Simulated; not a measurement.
CH3CuGeSi: where a starting geometry ends

The starting geometry of this gas-phase singlet was optimised with GFN2-xTB.

```xyz
7

C     1.0245    2.5731   -0.8368
Cu   -1.2661    2.9911    1.0071
Ge    1.3370    3.7935    0.5280
Si   -0.6625    1.8164   -0.8160
H    -0.6780    0.8849   -1.9770
H    -1.2614    3.9583    2.2202
H     1.7562    2.3107   -1.5953
```

Problem. Where would you expect an optimisation with r2SCAN-D4/def2-SVP to take it?

Solution. A new bond forms, giving a structure given below by its coordinates. Distances that change by over a tenth: Cu2–Ge3 (2.77 → 2.45 Å). Contacts that close: Ge3–Si4 (3.12 → 2.63 Å).

The energy falls by 0.35 eV over 16 steps:

```csv
step,E − E(last) (eV)
1,0.349
3,0.061
4,0.046
6,0.025
8,0.002
9,0.001
11,0.000
13,0.000
14,0.000
16,0.000
```

Final geometry (Å):

```xyz
7

C     1.2325    2.5209   -1.0205
Cu   -1.2055    3.0468    1.0416
Ge    1.0995    3.6627    0.4942
Si   -0.4234    1.9478   -0.7878
H    -0.9870    0.9274   -1.7455
H    -1.5075    3.8985    2.2827
H     2.0411    2.3240   -1.7343
```

Frequencies at the end are all real (lowest 34 cm⁻¹). Run with an electronic-structure code, 30 s on 2 threads of Intel(R) Xeon(R) 6975P-C (Granite Rapids) (shared host).
